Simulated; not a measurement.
`FCB(Cl)O[SiH3]` and `CB(Cl)O[SiH3]` differ in one atom or group.

PBE0-D4/def2-TZVP geometries, multiplicity 1. Each molecule was computed in one conformer, which needn't be the lowest.

| property | `FCB(Cl)O[SiH3]` |
| --- | --- |
| size of the dipole moment (PBE/def2-TZVPP) / D | 1.13 |
| HOMO energy (PBE/def2-TZVPP) / eV | -7.32 |
| HOMO–LUMO gap (PBE0/def2-TZVPP) / eV | 8.46 |
| HOMO–LUMO gap (B3LYP/def2-TZVPP) / eV | 8.00 |
| size of the dipole moment (ωB97M-V/def2-TZVPP) / D | 1.21 |
| LUMO energy (PBE0/def2-TZVPP) / eV | -0.45 |

Task: What does the change do to each property? (An estimate is asked.)

Result: Computed: 
```csv
property,`CB(Cl)O[SiH3]`,shift
size of the dipole moment (PBE/def2-TZVPP) / D,0.84,-0.29
HOMO energy (PBE/def2-TZVPP) / eV,-7.45,-0.13
HOMO–LUMO gap (PBE0/def2-TZVPP) / eV,8.71,0.25
HOMO–LUMO gap (B3LYP/def2-TZVPP) / eV,8.24,0.24
size of the dipole moment (ωB97M-V/def2-TZVPP) / D,0.86,-0.35
LUMO energy (PBE0/def2-TZVPP) / eV,-0.15,0.30
```

Dipoles are sizes alone; their direction can turn.

B3LYP here is the variant with VWN-RPA as its local correlation; programs differ in this.

Positive LUMOs are unbound, so they and the gaps depend on the basis.

Wall times of runs on species here (11 atoms): PBE0-D4/def2-TZVPP single point (2 runs), 3.2 to 3.8 s each; B97M-V/def2-TZVPP single point, 11 s; PBE0-D4/def2-TZVP relaxation (2 runs), 33 to 55 s each; PBE0-D4/def2-TZVP vibrational analysis, 2.5 min. They ran on 4 threads of Arm Neoverse V2 (where recorded). Some hosts were shared, and the program was a development build.
